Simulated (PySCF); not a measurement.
H$_{5}$GeNZn, singlet, geometry from GFN2-xTB (such geometries of metal compounds can be far from the true shape); PySCF with BHANDHLYP/6-31G.

This input is right and runs as meant.

PySCF was given this input:
```python
from pyscf import gto, scf, dft

mol = gto.Mole()
mol.atom = '''
    Zn   -0.22685536    0.72783173   -0.52592554
    N     0.14433191    2.29010460   -1.39755029
    H    -0.22588893    3.18029933   -1.09525714
    H     0.18942226    2.34948717   -2.40521523
    Ge    0.15612393   -1.19192628    0.79702849
    H     1.08741501   -2.23097292    0.23651650
    H     0.76538093   -0.96839572    2.15338602
    H    -1.01695744   -2.05446081    1.16627654
'''
mol.basis = '6-31g'
mol.verbose = 4
mol.build()

mf = dft.RKS(mol)
mf.xc = 'bhandhlyp'
mf.kernel()
```

It converges to -3913.35747 Eh.

Edit:
```diff
 mf = dft.RKS(mol)
-mf.xc = 'bhandhlyp'
+mf = mf.define_xc_('0.5*HF + 0.5*B88, LYP', xctype='GGA')
 mf.kernel()
```

Question: What does the program do after this edit?

Answer: The hybrid was given through define_xc_ with an HF term. The run ends without an error, but the exact-exchange term is dropped: -3836.17360 Eh against -3913.35747 Eh for the correct input.

Edit:
```diff
 mf = dft.RKS(mol)
-mf.xc = 'bhandhlyp'
+mf.xc = '0.5*HF + 0.5*B88 + LYP'
 mf.kernel()
```

Question: What does the program do after this edit?

Answer: The text has no comma between exchange and correlation. The program stops before any SCF cycle: `KeyError: "LibXCFunctional: name 'LYP' not found."`.
